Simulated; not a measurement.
Results of a calculation; reference values are marked as such.
Correlation energies from several functionals, in hartree. Species: In+ [Kr] 4d10 5s2; W44+ [Ar] 3d10 4s2; Bk64+ [Ar] 3d10 4s2 4p3. Code: a radial shooting solver on a logarithmic mesh with Libxc functionals. Model: non-relativistic Kohn-Sham, LDA (Slater exchange, Perdew-Wang correlation), spin-polarised, spherical densities, point nucleus. Every spin shell is full or empty, so the densities are truly spherical. Functionals are evaluated on that one density, not self-consistently.

PW92: In+ -4.6149; W44+ -3.7872; Bk64+ -4.3508
VWN5: In+ -4.6351; W44+ -3.7998; Bk64+ -4.3636
Wigner: In+ -2.5716; W44+ -1.6680; Bk64+ -1.7726
Chachiyo: In+ -4.5540; W44+ -3.7631; Bk64+ -4.3192
PBE: In+ -2.5672; W44+ -1.7199; Bk64+ -1.9128
PBEsol: In+ -2.9071; W44+ -1.9871; Bk64+ -2.2176
LYP: In+ -2.4527; W44+ -1.6981; Bk64+ -1.8828
P86: In+ -2.9105; W44+ -2.2259; Bk64+ -2.5813
AM05: In+ -4.2972; W44+ -3.5168; Bk64+ -4.0501
OP (B88): In+ -2.3801; W44+ -1.6649; Bk64+ -1.8237
TPSS: In+ -2.5698; W44+ -1.7244; Bk64+ -1.9168
revTPSS: In+ -2.6012; W44+ -1.7365; Bk64+ -1.9288
r2SCAN: In+ -2.5860; W44+ -1.7528; Bk64+ -1.9648
B95: In+ -3.1304; W44+ -2.4886; Bk64+ -2.8967
Tao-Mo: In+ -2.4805; W44+ -1.6617; Bk64+ -1.8510

Run times: 3 timed runs behind this needed 0.21 to 0.3 s of wall time each, on one thread (processor not recorded).
